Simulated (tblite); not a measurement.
Compound: C6H9NO3.
Atom-mapped SMILES: `[NH2:1][C:2](=[O:3])[C@@H:4]1[CH2:5][O:6][CH2:7][CH2:8][C:9]1=[O:10]` (hydrogens: H11, H12 on N1; H13 on C4; H14, H15 on C5; H16, H17 on C7; H18, H19 on C8)

Cartesian coordinates in Å at the GFN2-xTB level; atoms count from 1:
```
atom  x, y, z in Å
N1     2.8425    0.2199    0.4343
C2     1.9664   -0.6087   -0.1705
O3     2.2933   -1.4614   -0.9647
C4     0.5108   -0.4565    0.2965
C5    -0.4036   -1.2796   -0.6385
O6    -1.7591   -1.1729   -0.3013
C7    -2.2138    0.1477   -0.4226
C8    -1.4856    1.0765    0.5598
C9     0.0119    0.9712    0.4164
O10    0.7321    1.9411    0.4386
H11    3.7928    0.1982    0.0972
H12    2.5088    1.0831    0.8381
H13    0.4461   -0.8856    1.3044
H14   -0.2326   -0.9483   -1.6732
H15   -0.1407   -2.3356   -0.5688
H16   -2.0656    0.5116   -1.4507
H17   -3.2834    0.1280   -0.2050
H18   -1.7342    0.7676    1.5788
H19   -1.7958    2.1129    0.4238
```

Computed with GFN2-xTB (tblite): harmonic, unscaled wavenumbers at the GFN2-xTB geometry, gas phase. Against measured fundamentals such values can be off by several per cent, at times by over 20. One conformer, not necessarily the lowest.

Harmonic wavenumbers (cm⁻¹): 28.7, 59.0, 126.5, 215.3, 255.2, 329.2, 351.5, 411.2, 428.8, 483.8, 499.4, 532.3, 565.0, 596.8, 659.7, 677.9, 789.7, 869.4, 921.9, 954.7, 981.7, 1011.8, 1052.0, 1068.2, 1086.6, 1101.8, 1131.3, 1148.2, 1182.1, 1188.2, 1235.8, 1266.3, 1287.2, 1291.8, 1326.4, 1332.7, 1433.9, 1453.5, 1465.7, 1472.4, 1751.7, 1767.7, 2869.2, 2886.6, 2910.8, 2965.8, 2985.7, 3007.2, 3008.9, 3413.1, 3492.4.

A = 2231, B = 1135, C = 795.7 MHz; mass 143.058 u (most abundant isotopes); point group C1, symmetry number 1.

Question: Zero-point energy?

Answer: ½Σν̃ = 32666 cm⁻¹ = 390.78 kJ/mol.

Question: Give the ideal-gas entropy at 273.15 K and 1 bar in the rigid-rotor, harmonic-oscillator model (classical rotation).

Answer: Translation 168.94, rotation 122.16, vibration 100.25: S = 391.3 J/(mol K).

Question: And Cp and H(273.15 K) − H(0)?

Answer: Cp = 144.92 J/(mol K), of which vibrations give 111.66 (their classical limit is 51 R = 424.0); H(273.15 K) − H(0) = 23.41 kJ/mol without the zero-point energy, 14.33 from vibrations.

Question: Blend soft modes into free rotors: weight 1/[1 + (100 cm⁻¹/ν̃)⁴] for the oscillator and the rest for a rotor with moment μB/(μ + B), μ = h/(8π²ν), B = 10⁻⁴⁴ kg m². What vibrational entropy results?

Answer: 88.99 J/(mol K) in place of 100.25, which changes −T·S at 273.15 K by +3.08 kJ/mol.

Question: Which modes carry the vibrational entropy at 273.15 K?

Answer: 28.7 cm⁻¹: 24.03; 59.0 cm⁻¹: 18.06; 126.5 cm⁻¹: 11.84; 215.3 cm⁻¹: 7.70; 255.2 cm⁻¹: 6.45; 329.2 cm⁻¹: 4.71 J/(mol K); the other 45 give 27.45 together.

Question: How do the functions run with temperature in this model?

Answer: 
```csv
T (K),S (J/(mol K)),Cp (J/(mol K)),H − H(0) (kJ/mol),G − H(0) (kJ/mol),ln q(vib)
150,323.1,89.0,9.05,-39.42,2.99
250,379.0,134.1,20.18,-74.57,5.22
298.15,404.5,156.6,27.18,-93.43,6.33
400,457.0,201.8,45.47,-137.33,8.76
600,552.8,270.7,93.19,-238.48,13.65
900,675.7,333.9,184.75,-423.36,20.80
```

q(vib) and H(0) count from the zero-point level.

Question: What must be added to the electronic energy to get the Gibbs energy at 273.15 K and 1 bar?

Answer: ZPE + [H(273.15 K) − H(0)] − T·S = 390.78 + 23.41 − 106.90 = 307.29 kJ/mol.

Hindered rotation and anharmonicity are outside this model. Other conformers, if any are populated, would add a mixing term that is left out. The structure is chiral; the term R ln 2 for an equal mix with its mirror image is left out.
